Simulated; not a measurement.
All-electron atom: Hs3+ in [Rn] 5f14 6d4 7s1. All-electron calculation, Dirac Kohn-Sham, LDA (Slater exchange, Perdew-Wang correlation), spin-unpolarised, spherical densities, finite nucleus; open shells fill j = l - 1/2 first; Fermi nuclear charge, rms radius 5.97 fm (estimated from 0.836 A^(1/3) + 0.57 fm). Program: a radial shooting solver on a logarithmic mesh with Libxc functionals.

Spin-orbit splittings of the eigenvalues, e(l+1/2) - e(l-1/2), with zeta = 2 splitting/(2l+1) and mean radii in bohr:

| shell | occ. | splitting (eV) | zeta (eV) | <r> j=l-1/2 | <r> j=l+1/2 |
|---|---|---|---|---|---|
| 2p | 6 | 8822 | 5882 | 0.03388 | 0.04655 |
| 3p | 6 | 2115 | 1410 | 0.1057 | 0.1283 |
| 3d | 10 | 378.2 | 151.3 | 0.1095 | 0.1158 |
| 4p | 6 | 593.6 | 395.8 | 0.2405 | 0.2824 |
| 4d | 10 | 99.57 | 39.83 | 0.2743 | 0.2857 |
| 4f | 14 | 28.84 | 8.239 | 0.2655 | 0.2709 |
| 5p | 6 | 165.5 | 110.3 | 0.4976 | 0.5824 |
| 5d | 10 | 23.87 | 9.547 | 0.6224 | 0.6491 |
| 5f | 14 | 4.511 | 1.289 | 0.7923 | 0.8127 |
| 6p | 6 | 31.00 | 20.66 | 1.108 | 1.347 |
| 6d | 4 | 2.476 | 0.9905 | 1.764 | 1.863 |

Cost: the run behind this needed 0.27 s on one thread (processor not recorded).
